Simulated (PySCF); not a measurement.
Z-matrix (Å, degrees):
```
Si
H 1 1.4898
H 1 1.4898 2 109.13
C 1 1.8276 2 116.50 3 134.49
H 4 1.0811 1 124.91 2 -65.53
Si 4 1.7063 5 140.93 1 180.00
Si 1 2.4099 2 100.47 3 -104.98
H 7 1.4856 1 116.34 2 -58.35
H 7 1.4856 8 109.88 6 84.06
H 7 1.4940 8 107.57 9 116.84
```
Charge 0, spin multiplicity 1.

Q: Predict the HOMO, LUMO, dipole moment, total energy and HOMO–LUMO gap from PBE0-D3(BJ)/def2-TZVP run with PySCF 2.14.0.

A: 
```yaml
HOMO: -6.95 eV
LUMO: -2.20 eV
dipole_moment: 0.44 D
total_energy: -909.7451 Ha
HOMO–LUMO gap: 4.75 eV
```
